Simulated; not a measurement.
Z-matrix (Å, degrees):
```
Si
C 1 1.846
H 1 1.489 2 110.6
H 1 1.489 2 110.6 3 118.5
H 1 1.485 2 111.1 3 -120.8
C 2 1.344 1 127.8 3 120.8
H 2 1.093 1 116.6 3 -59.2
Ga 6 1.976 2 128.0 1 0.0
O 6 1.368 2 117.3 1 180.0
H 8 1.581 6 110.1 2 180.0
H 8 1.555 6 127.6 2 0.0
H 9 0.962 6 109.7 2 -180.0
```

The species carries charge 0 and has multiplicity 1.

Problem. List the r2SCAN/def2-TZVPP orbital energies in eV (the Gaussian-basis code of the program). (Best estimate.)

Solution. The calculation gave: Occupied: -10122.51, -1790.71, -1244.73, -1101.18, -1101.06, -1101.05, -516.74, -274.77, -272.79, -148.28, -141.19, -101.28, -100.93, -100.90, -96.05, -96.04, -96.03, -27.99, -20.89, -20.71, -20.69, -20.64, -20.57, -19.55, -15.27, -13.60, -13.08, -11.35, -10.64, -10.07, -8.75, -8.65, -8.59, -7.82, -7.17, -6.07. Lowest empty: -2.75, -0.31, 0.21, 0.37, 0.88, 1.23, 1.55, 1.61.
